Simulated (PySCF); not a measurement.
Compound: C4H5F3O2S.
Bonds: C1–C2 (double), C2–C3, C3–F4, C3–F5, C3–F6, C2–S7, S7–C8, S7–O9 (double), S7–O10 (double). Hydrogens: H11, H12 on C1; H13, H14, H15 on C8.

Torsions of this conformer, `[CH2:1]=[C:2]([C:3]([F:4])([F:5])[F:6])[S:7]([CH3:8])(=[O:9])=[O:10]`: C1–C2–C3–F4 -12°, C1–C2–S7–C8 113°.

The closed-shell ground state was solved at several levels (PySCF, density fitting, gas phase, non-relativistic). Geometry: PBE0-D3(BJ)/def2-SVP, one conformer, isolated molecule.

```json
{"level": "CAM-B3LYP/def2-SVPD", "basis functions": "262", "total energy (Eh)": "-1002.7938", "HOMO (eV)": "-10.30", "LUMO (eV)": "-0.81", "gap (eV)": "9.49", "dipole (D)": "4.07"}
{"level": "KT3/pcSseg-1", "basis functions": "202", "total energy (Eh)": "-1014.2527", "HOMO (eV)": "-7.34", "LUMO (eV)": "-2.70", "gap (eV)": "4.64", "dipole (D)": "3.56"}
```

**Question.** Estimate the row for PBE0/pcSseg-1, a basis of 202 functions; the other rows only guide the guess.

**Answer.** Total energy -1002.6925 Eh, HOMO -8.77 eV, LUMO -1.85 eV, gap 6.92 eV, dipole 3.91 D.

**Question.** Over all these levels, which gives the widest orbital gap and which the narrowest?

**Answer.** CAM-B3LYP/def2-SVPD (range-separated hybrid) has the widest, 9.49 eV, and KT3/pcSseg-1 (GGA) the narrowest, 4.64 eV. Functional and basis both differ between the two, so the spread mixes both effects.

**Question.** How far do the dipole and the HOMO energy spread over the levels?

**Answer.** The dipole runs from 3.56 to 4.07 D (mean 3.85 D) and the HOMO from -10.30 to -7.34 eV.

Wall time of the runs with 15 atoms in the input: PBE0/pcSseg-1 NMR shielding, 26 s; KT3/pcSseg-1 NMR shielding, 37 s; TDDFT CAM-B3LYP/def2-SVPD, 7.6 min. They ran on one thread (processor not recorded). This isn't a like-for-like benchmark.
